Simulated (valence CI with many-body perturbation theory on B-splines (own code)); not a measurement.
E1 line list for Pa⁸⁴⁺

Computed by configuration interaction combined with many-body perturbation theory (CI+MBPT): five valence electrons over a frozen Dirac-Fock core [He], a basis of 11 s, 11 p, 10 d, 8 f, 5 g, 2 h functions for each j, with the one-electron correlation potential Σ1, the two-electron term Σ2, the three-electron term Σ3, Breit, model QED; selected CI, second order for the rest, scaled by the run's own slope (own B-spline code, finite nucleus).

No measured spectrum was set against this ion. As an estimate, large intervals hold to a few tenths of a per cent, small ones and those within an open d or f shell to about a per cent. Among the levels kept, up to 7300 cm⁻¹ of a level comes from second order outside the variational space, and about a tenth of that is noise between levels of different J, which matters for small intervals.

Lines 201 to 250 of 600 in falling wavelength, among levels below 23011 eV, chosen from the strongest by gf and those to the six lowest levels. Wavelengths and rates use the calculated energies. Electric multipoles are in the length gauge with retardation, E1 and E2 with the static RPA response of the core. Weak lines are less certain than strong ones. Lines between different terms over intervals too small for the method are left out, as are lines whose strength nearly cancels. The highest levels of a list are the least certain.

Levels are named by their leading jj configuration (3d3/2^4 stands for four electrons in 3d with j = 3/2), which in mixed levels can hold well under half, so a name can repeat and another be missing. Letters in brackets count levels of one name in rising energy.

| λ vac (nm) | Upper | Lower | A (s⁻¹) | S (a.u.) with core polarisation | S without |
| --- | --- | --- | --- | --- | --- |
| 0.2952 | (2s 2p1/2 2p3/2^2 3d5/2) J=11/2 | (2s^2 2p1/2 2p3/2 3d5/2) J=9/2 | 2.04e+13 | 3.11e-03 | 3.11e-03 |
| 0.2950 | (2s 2p1/2 2p3/2^2 3s) J=7/2 | (2s^2 2p1/2 2p3/2 3s) J=5/2 | 2.54e+13 | 2.58e-03 | 2.58e-03 |
| 0.2948 | (2s 2p1/2 2p3/2^2 3p1/2) J=5/2 [b] | (2s^2 2p1/2 2p3/2 3p1/2) J=3/2 [b] | 2.32e+13 | 1.76e-03 | 1.76e-03 |
| 0.2947 | (2s 2p1/2 2p3/2^2 3d3/2) J=7/2 [b] | (2s^2 2p1/2 2p3/2 3d3/2) J=5/2 [b] | 1.74e+13 | 1.76e-03 | 1.77e-03 |
| 0.2947 | (2s 2p1/2 2p3/2^2 3d3/2) J=5/2 [b] | (2s^2 2p1/2 2p3/2 3d3/2) J=3/2 [b] | 1.79e+13 | 1.36e-03 | 1.36e-03 |
| 0.2945 | (2s 2p1/2 2p3/2^2 3d3/2) J=9/2 | (2s^2 2p1/2 2p3/2 3d3/2) J=7/2 | 2.12e+13 | 2.67e-03 | 2.68e-03 |
| 0.2945 | (2s 2p1/2 2p3/2^2 3p1/2) J=7/2 | (2s^2 2p1/2 2p3/2 3p1/2) J=5/2 | 2.49e+13 | 2.51e-03 | 2.51e-03 |
| 0.2938 | (2s^2 2p3/2^2 3d5/2) J=9/2 | (2s^2 2p1/2 2p3/2 3p3/2) J=7/2 | 1.03e+13 | 1.29e-03 | 1.29e-03 |
| 0.2934 | (2s 2p1/2^2 2p3/2^2) J=5/2 | (2s^2 2p1/2^2 2p3/2) J=3/2 | 2.52e+13 | 1.88e-03 | 1.89e-03 |
| 0.2929 | (2s 2p1/2 2p3/2^2 3s) J=5/2 [b] | (2s^2 2p1/2 2p3/2 3s) J=3/2 [b] | 1.53e+13 | 1.14e-03 | 1.14e-03 |
| 0.2924 | (2s 2p1/2 2p3/2^2 3d5/2) J=7/2 [b] | (2s^2 2p1/2 2p3/2 3d5/2) J=5/2 [a] | 1.17e+13 | 1.16e-03 | 1.16e-03 |
| 0.2920 | (2s 2p1/2 2p3/2^3) J=3/2 [a] | (2s^2 2p1/2 2p3/2^2) J=5/2 | 2.62e+12 | 1.29e-04 | 1.29e-04 |
| 0.2918 | (2s 2p1/2 2p3/2^2 3p3/2) J=3/2 [b] | (2s^2 2p1/2 2p3/2 3p3/2) J=1/2 [a] | 2.47e+13 | 1.21e-03 | 1.21e-03 |
| 0.2913 | (2p1/2^2 2p3/2^2 3s) J=5/2 | (2s 2p1/2^2 2p3/2 3s) J=3/2 [b] | 6.42e+13 | 4.70e-03 | 4.70e-03 |
| 0.2907 | (2p1/2^2 2p3/2^2 3p1/2) J=5/2 | (2s 2p1/2^2 2p3/2 3p1/2) J=3/2 [b] | 7.56e+13 | 5.50e-03 | 5.50e-03 |
| 0.2907 | (2p1/2^2 2p3/2^2 3p1/2) J=3/2 | (2s 2p1/2^2 2p3/2 3p1/2) J=1/2 | 6.40e+13 | 3.11e-03 | 3.11e-03 |
| 0.2906 | (2s 2p1/2 2p3/2^3) J=3/2 [a] | (2s^2 2p1/2 2p3/2^2) J=3/2 | 7.76e+13 | 3.76e-03 | 3.76e-03 |
| 0.2904 | (2s 2p1/2 2p3/2^2 3p3/2) J=5/2 [b] | (2s^2 2p1/2 2p3/2 3p3/2) J=3/2 [a] | 2.88e+13 | 2.09e-03 | 2.09e-03 |
| 0.2903 | (2p1/2^2 2p3/2^2 3s) J=3/2 | (2s 2p1/2^2 2p3/2 3s) J=3/2 [b] | 3.10e+13 | 1.50e-03 | 1.50e-03 |
| 0.2893 | (2p1/2^2 2p3/2^2 3s) J=3/2 | (2s 2p1/2^2 2p3/2 3s) J=1/2 | 6.22e+13 | 2.97e-03 | 2.98e-03 |
| 0.2890 | (2s 2p1/2 2p3/2^3) J=5/2 | (2s^2 2p1/2 2p3/2^2) J=5/2 | 7.54e+13 | 5.39e-03 | 5.39e-03 |
| 0.2889 | (2s 2p1/2 2p3/2^2 3p3/2) J=3/2 [e] | (2s^2 2p1/2 2p3/2 3p3/2) J=1/2 [b] | 2.18e+13 | 1.04e-03 | 1.04e-03 |
| 0.2881 | (2s 2p1/2 2p3/2^2 3p3/2) J=7/2 [c] | (2s^2 2p1/2 2p3/2 3p3/2) J=5/2 [b] | 2.93e+13 | 2.77e-03 | 2.77e-03 |
| 0.2878 | (2s 2p1/2 2p3/2^2 3p3/2) J=5/2 [c] | (2s^2 2p1/2 2p3/2 3p3/2) J=3/2 [b] | 3.25e+13 | 2.29e-03 | 2.30e-03 |
| 0.2876 | (2s 2p1/2 2p3/2^3) J=5/2 | (2s^2 2p1/2 2p3/2^2) J=3/2 | 5.08e+12 | 3.58e-04 | 3.58e-04 |
| 0.2876 | (2s 2p1/2 2p3/2^3) J=1/2 | (2s^2 2p1/2 2p3/2^2) J=1/2 | 5.39e+13 | 1.26e-03 | 1.27e-03 |
| 0.2875 | (2s 2p1/2 2p3/2^2 3d5/2) J=7/2 [c] | (2s^2 2p1/2 2p3/2 3d5/2) J=5/2 [b] | 2.40e+13 | 2.25e-03 | 2.25e-03 |
| 0.2874 | (2s 2p1/2 2p3/2^2 3p3/2) J=5/2 [d] | (2s^2 2p1/2 2p3/2 3p3/2) J=5/2 [b] | 1.84e+13 | 1.29e-03 | 1.29e-03 |
| 0.2874 | (2s 2p1/2 2p3/2^2 3d5/2) J=9/2 [c] | (2s^2 2p1/2 2p3/2 3d5/2) J=7/2 [b] | 2.37e+13 | 2.78e-03 | 2.79e-03 |
| 0.2873 | (2s 2p1/2 2p3/2^3) J=3/2 [b] | (2s^2 2p1/2 2p3/2^2) J=1/2 | 5.10e+13 | 2.39e-03 | 2.39e-03 |
| 0.2872 | (2s 2p1/2^2 2p3/2 3d5/2) J=7/2 [b] | (2s^2 2p1/2^2 3d5/2) J=5/2 | 8.66e+13 | 8.09e-03 | 8.10e-03 |
| 0.2871 | (2p1/2^2 2p3/2^3) J=3/2 | (2s 2p1/2^2 2p3/2^2) J=3/2 | 1.60e+14 | 7.46e-03 | 7.47e-03 |
| 0.2871 | (2s 2p1/2 2p3/2^2 3p3/2) J=3/2 [d] | (2s^2 2p1/2 2p3/2 3p3/2) J=3/2 [b] | 5.93e+13 | 2.77e-03 | 2.77e-03 |
| 0.2871 | (2p1/2^2 2p3/2^3) J=3/2 | (2s 2p1/2^2 2p3/2^2) J=1/2 | 3.83e+13 | 1.79e-03 | 1.79e-03 |
| 0.2870 | (2s 2p1/2^2 2p3/2 3p3/2) J=5/2 [b] | (2s^2 2p1/2^2 3p3/2) J=3/2 | 1.03e+14 | 7.21e-03 | 7.21e-03 |
| 0.2870 | (2p1/2 2p3/2^4) J=1/2 | (2s 2p1/2 2p3/2^3) J=3/2 [b] | 2.16e+14 | 5.04e-03 | 5.05e-03 |
| 0.2870 | (2s 2p1/2 2p3/2^2 3d5/2) J=7/2 [d] | (2s^2 2p1/2 2p3/2 3d5/2) J=7/2 [b] | 1.60e+13 | 1.49e-03 | 1.50e-03 |
| 0.2869 | (2s 2p1/2 2p3/2^2 3d5/2) J=5/2 [d] | (2s^2 2p1/2 2p3/2 3d5/2) J=5/2 [b] | 4.14e+13 | 2.89e-03 | 2.90e-03 |
| 0.2868 | (2s 2p1/2 2p3/2^2 3d5/2) J=3/2 [c] | (2s^2 2p1/2 2p3/2 3d5/2) J=3/2 [b] | 2.31e+13 | 1.08e-03 | 1.08e-03 |
| 0.2868 | (2p1/2 2p3/2^4) J=1/2 | (2s 2p1/2 2p3/2^3) J=1/2 | 1.05e+14 | 2.45e-03 | 2.45e-03 |
| 0.2867 | (2s 2p1/2 2p3/2^2 3p1/2) J=1/2 [a] | (2s^2 2p1/2 2p3/2 3p1/2) J=3/2 [a] | 4.46e+13 | 1.04e-03 | 1.04e-03 |
| 0.2867 | (2s 2p1/2 2p3/2^2 3d5/2) J=5/2 [e] | (2s^2 2p1/2 2p3/2 3d5/2) J=3/2 [b] | 2.71e+13 | 1.89e-03 | 1.90e-03 |
| 0.2866 | (2s 2p1/2 2p3/2^2 3d3/2) J=3/2 [c] | (2s^2 2p1/2 2p3/2 3d3/2) J=5/2 [a] | 5.36e+13 | 2.49e-03 | 2.50e-03 |
| 0.2865 | (2s 2p1/2 2p3/2^2 3d5/2) J=7/2 [e] | (2s^2 2p1/2 2p3/2 3d5/2) J=7/2 [b] | 3.51e+13 | 3.26e-03 | 3.26e-03 |
| 0.2865 | (2s 2p1/2^2 2p3/2 3d3/2) J=3/2 [b] | (2s^2 2p1/2^2 3d3/2) J=3/2 | 1.07e+14 | 4.96e-03 | 4.96e-03 |
| 0.2864 | (2s 2p1/2 2p3/2^2 3s) J=1/2 [a] | (2s^2 2p1/2 2p3/2 3s) J=3/2 [a] | 6.82e+13 | 1.58e-03 | 1.58e-03 |
| 0.2864 | (2s 2p1/2 2p3/2^2 3p3/2) J=5/2 [e] | (2s^2 2p1/2 2p3/2 3p3/2) J=5/2 [b] | 7.76e+13 | 5.40e-03 | 5.41e-03 |
| 0.2863 | (2s 2p3/2^4) J=1/2 | (2s^2 2p3/2^3) J=3/2 | 1.66e+14 | 3.84e-03 | 3.84e-03 |
| 0.2863 | (2s 2p1/2 2p3/2^2 3p3/2) J=3/2 [f] | (2s^2 2p1/2 2p3/2 3p3/2) J=1/2 [b] | 3.33e+13 | 1.54e-03 | 1.55e-03 |
| 0.2863 | (2s 2p1/2^2 2p3/2 3d3/2) J=5/2 [b] | (2s^2 2p1/2^2 3d3/2) J=3/2 | 9.02e+13 | 6.27e-03 | 6.27e-03 |

Time and hardware: the calculation behind this took 2.3 min of wall time on one thread of Arm Neoverse V1. The host was shared, so the time is rough.
